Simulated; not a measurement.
Two members of one family (Series GeMe2X2), computed with an electronic-structure code in the gas phase. The two geometries come from different levels. Binding counts from free atoms in the multiplicity of their measured ground term, without zero-point energy. A dash marks a value that wasn't run or was left out as unsound. The structures are stationary points that may keep the symmetry of their start.

First: GeF2Me2 (singlet, charge 0, r2SCAN-D4/def2-SVP geometry).

```
atom    x (Å)    y (Å)    z (Å)
 Ge1  -0.2368   0.3601   0.4063
  F2  -1.1884  -0.0659   1.8004
  F3  -0.1456   2.0973   0.4882
  C4  -1.2540  -0.0994  -1.1632
  H5  -1.3805  -1.1889  -1.2343
  H6  -0.7462   0.2645  -2.0682
  H7  -2.2454   0.3711  -1.0976
  C8   1.5396  -0.3353   0.6743
  H9   2.1897  -0.0672  -0.1719
 H10   1.5103  -1.4305   0.7708
 H11   1.9574   0.0943   1.5952
```

| level | HOMO (eV) | LUMO (eV) | gap (eV) | vertical IE (eV) | binding per atom (eV) |
| --- | --- | --- | --- | --- | --- |
| PBE-D4/def2-SVP | -7.41 | 0.08 | 7.49 | – | 3.97 |
| PBE-D4/def2-TZVP | -7.57 | -0.30 | 7.28 | 10.64 | 3.95 |
| r2SCAN-D4/def2-TZVP | -7.91 | 0.32 | 8.23 | – | 3.91 |
| B3LYP-D4/6-31G | -8.74 | 0.55 | 9.29 | – | 3.82 |
| PBE0-D4/def2-TZVP | -9.00 | 0.57 | 9.58 | 11.10 | 3.89 |

Second: Ge(CCH)2Me2 (singlet, charge 0, PBE0-D4/def2-SVP geometry).

```xyz
15

Ge   -0.061   -0.007    0.015
C     0.610    0.629   -1.656
C     1.007    1.037   -2.730
H     1.366    1.397   -3.678
C     1.444   -0.359    1.137
C     2.382   -0.592    1.876
H     3.216   -0.794    2.523
C    -1.036   -1.664   -0.279
H    -1.397   -2.063    0.680
H    -0.380   -2.409   -0.749
H    -1.896   -1.482   -0.939
C    -1.155    1.375    0.831
H    -2.008    1.614    0.180
H    -0.560    2.286    0.983
H    -1.532    1.032    1.805
```

Task: Estimate how these quantities change from the first to the second (second minus first).

Result: 
```json
{"level": "PBE-D4/def2-SVP", "Δ HOMO (eV)": "0.92", "Δ LUMO (eV)": "-0.78", "Δ gap (eV)": "-1.71", "Δ vertical IE (eV)": "–", "Δ binding per atom (eV)": "0.46"}
{"level": "PBE-D4/def2-TZVP", "Δ HOMO (eV)": "0.96", "Δ LUMO (eV)": "-0.61", "Δ gap (eV)": "-1.58", "Δ vertical IE (eV)": "-1.55", "Δ binding per atom (eV)": "0.46"}
{"level": "r2SCAN-D4/def2-TZVP", "Δ HOMO (eV)": "1.07", "Δ LUMO (eV)": "-1.00", "Δ gap (eV)": "-2.07", "Δ vertical IE (eV)": "–", "Δ binding per atom (eV)": "0.40"}
{"level": "B3LYP-D4/6-31G", "Δ HOMO (eV)": "1.43", "Δ LUMO (eV)": "-0.19", "Δ gap (eV)": "-1.62", "Δ vertical IE (eV)": "–", "Δ binding per atom (eV)": "0.43"}
{"level": "PBE0-D4/def2-TZVP", "Δ HOMO (eV)": "1.21", "Δ LUMO (eV)": "-0.55", "Δ gap (eV)": "-1.76", "Δ vertical IE (eV)": "-1.60", "Δ binding per atom (eV)": "0.44"}
```

Run times: 22 timed runs behind this (inputs of 11 to 15 atoms) took 1.5 to 22 s of wall time each (median 5.8 s), on 2 to 4 threads of AMD EPYC 7R13 or Intel Xeon at 2.7 GHz, plus one NVIDIA H100 GPU for 8 of the runs. Of these: PBE-D4/def2-SVP single point (2 runs, 11 to 15 atoms), 1.5 to 2.3 s each on 2 to 4 threads; PBE-D4/def2-TZVP single point (6 runs, 11 to 15 atoms), 1.9 to 11 s each on 2 to 4 threads, plus one NVIDIA H100 GPU for 3 of the runs; PBE0-D4/def2-TZVP single point (6 runs, 11 to 15 atoms), 4.8 to 21 s each on 2 to 4 threads, plus one NVIDIA H100 GPU for 3 of the runs; PBE0-D4/def2-SVP relaxation (15 atoms), 22 s on 2 threads. Each time covers all that its run computed. The hosts and some GPUs were shared with other jobs. The program was a development build.
